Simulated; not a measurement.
Which method gave which barrier?

Saddle point of C2H8BN, singlet (C₂H₈BN ([CH3][BH][NH][CH3]) → CH₅N ([CH3][NH2]) + CH₃B ([BH][CH2]) (still joined by a long B–N bond); bonds formed: N2–H5; bonds broken: C4–H5; bonds weakened to dative contacts: B1–N2), PBE0-D4/def2-TZVP structure:

B1  (0.106, -0.377, 1.100)
N2  (0.078, 0.824, 0.115)
C3  (-0.846, 0.885, -1.004)
C4  (0.728, -1.511, 0.431)
H5  (1.090, -0.038, 0.106)
H6  (-0.006, -0.159, 2.270)
H7  (0.235, 1.718, 0.555)
H8  (-0.825, -0.062, -1.541)
H9  (-0.562, 1.676, -1.701)
H10  (-1.876, 1.060, -0.672)
H11  (1.161, -2.335, 0.988)
H12  (0.716, -1.679, -0.646)
(Å)

Computed with an electronic-structure code (basis: def2-TZVPP, with def2-QZVPP for the basis limit); correlated methods freeze the cores. Extrapolation: Hartree–Fock as exp(−7.88 √X), correlation as X^−2.97. Four methods, as single points on the PBE0-D4 structures, gave these electronic barriers from the start structure: 2.884, 3.203, 3.363, 3.980 eV.

Question: The methods were, in alphabetical order, CCSD(T), HF, r2SCAN-D4, SPW92. Which gave which? (Judge from chemistry; the calculation decides.)

Answer: Computed: SPW92 2.884; r2SCAN-D4 3.203; CCSD(T) 3.363; HF 3.980 eV. For comparison, CCSD(T) at an estimated basis limit (MP2 extrapolated from triple and quadruple zeta, plus CCSD(T) − MP2 in triple zeta) gives 3.344 eV.

The T1 diagnostic stays at or below 0.012.

Labels in which every atom is bracketed show which atoms are joined, not bond orders.

For scale, one of the runs: CCSD(T)/def2-TZVPP, 236 basis functions, launched by `dft run in.yaml --threads 4 --pin off --events-out ev --progress --plain --max-ram 9574MiB`. The run took 92 s on 4 CPU threads of an Intel Xeon (shared host), with 4.5 GiB of host memory at its peak.
